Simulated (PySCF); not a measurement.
Species: C4H6BrGeN.
InChI=1S/C4H6BrGeN/c1-4(2-5)6-3-7/h2H,6H2,1H3/b4-2+

Torsions of this conformer, `[CH3:1]/[C:2](=[CH:3]\[Br:4])[GeH2:5][C:6]#[N:7]`: C1–C2–Ge5–C6 -57°.

The closed-shell ground state was solved at several levels (PySCF, density fitting, gas phase). Geometry: GFN2-xTB, one conformer, isolated molecule. Relativistic effects, spin–orbit coupling among them, are left out although an element past zinc is present.

| level | basis functions | HOMO (eV) | LUMO (eV) | gap (eV) | dipole (D) |
| --- | --- | --- | --- | --- | --- |
| B3LYP/pcJ-1 (pcSseg-1 on Br, pcSseg-1 on Ge) | 277 | -7.41 | -1.08 | 6.33 | 3.37 |
| wB97X-D/def2-SVPD | 227 | -9.51 | 0.81 | 10.32 | 3.33 |

(1) Estimate the row for PBE0/pcSseg-1, a basis of 197 functions; the other rows only guide the guess.

(2) Over all these levels, which gives the widest orbital gap and which the narrowest?

(3) How far do the dipole and the HOMO energy spread over the levels?

Results:

(1) HOMO -7.68 eV, LUMO -0.92 eV, gap 6.76 eV, dipole 3.33 D.

(2) wB97X-D/def2-SVPD (range-separated hybrid) has the widest, 10.32 eV, and B3LYP/pcJ-1 (pcSseg-1 on Br, pcSseg-1 on Ge) (global hybrid, 20 % exact exchange) the narrowest, 6.33 eV. Functional and basis both differ between the two, so the spread mixes both effects.

(3) The dipole runs from 3.33 to 3.37 D (mean 3.34 D) and the HOMO from -9.51 to -7.41 eV.

Cost: 3 timed runs behind this (inputs of 13 atoms) took 53 s to 2 min of wall time each, on one thread of Arm Neoverse V2. Among them: PBE0/pcSseg-1 NMR shielding, 53 s; TDDFT wB97X-D/def2-SVPD, 99 s. This isn't a like-for-like benchmark. The hosts were shared with other jobs, which can slow a run.
